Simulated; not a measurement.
```yaml
crystal:
  periodic: [false, false, false]
  atoms:
    - {symbol: C, position_ang: [-0.258383, -1.391293, -0.406463]}
    - {symbol: C, position_ang: [-0.324529, -0.033570, 0.277752]}
    - {symbol: C, position_ang: [-0.774250, 1.040613, -0.701883]}
    - {symbol: C, position_ang: [-1.259701, -0.086343, 1.477811]}
    - {symbol: O, position_ang: [0.952196, 0.303576, 0.819409]}
    - {symbol: In, position_ang: [2.549440, 0.501221, -0.292028]}
    - {symbol: F, position_ang: [4.160446, 0.967550, 0.667239]}
    - {symbol: Cl, position_ang: [2.810807, 0.263526, -2.568107]}
    - {symbol: H, position_ang: [0.107659, -2.147379, 0.291514]}
    - {symbol: H, position_ang: [-1.241139, -1.703312, -0.767378]}
    - {symbol: H, position_ang: [0.410097, -1.358801, -1.274556]}
    - {symbol: H, position_ang: [-0.777243, 2.017784, -0.214152]}
    - {symbol: H, position_ang: [-1.780203, 0.840561, -1.078013]}
    - {symbol: H, position_ang: [-0.106126, 1.081466, -1.569971]}
    - {symbol: H, position_ang: [-0.914204, -0.837199, 2.190442]}
    - {symbol: H, position_ang: [-2.275629, -0.339886, 1.166630]}
    - {symbol: H, position_ang: [-1.279237, 0.881465, 1.981775]}
basis:
  gaussian: {orbitals: def2-TZVPD, final_grid: {core_spheres: 1, valence_spheres: 1, degree: 3}}
hamiltonian: {xc: {name: r2SCAN}}
```

```sh
$ dft run in.yaml --threads 2 --pin off --events-out ev --progress --plain --max-ram 20480MiB --backend cuda --devices 0, --max-vram 18GiB
```

Output, abridged:

```
Functional definition: r2SCAN
2247 factors; their error is unknown
mean field evaluation 1: about -26737.1196 eV, gradient 1.0e2 eV
mean field evaluation 2: about -26610.6222 eV, gradient 2.3e2 eV
mean field evaluation 4: about -26758.3675 eV, gradient 1.7e1 eV
mean field evaluation 8: about -26758.8488 eV, gradient 2.5e-1 eV
a density is far from that of the atoms, so the factors are made again for it
4305 factors; integrals over basis functions are off by at most 1.5e-4 eV
mean field -27492.60159592 eV, -1010.3344734952 hartree, gradient 2.6e-5 eV, S^2 0.000000; 0 other end points of the search recorded, 0 dependent functions left out
reference -27492.60159599 eV, -1010.3344734980 hartree; 44, 44 occupied and 367, 367 virtual orbitals, 4305 factors
Total energy: -27492.60159599 eV, -1010.3344734980 hartree
```

**Question.** What is wrong with this run?

**Answer.** The integration grid is far too coarse. The run converged. The result belongs to that input, not to the molecule as meant.
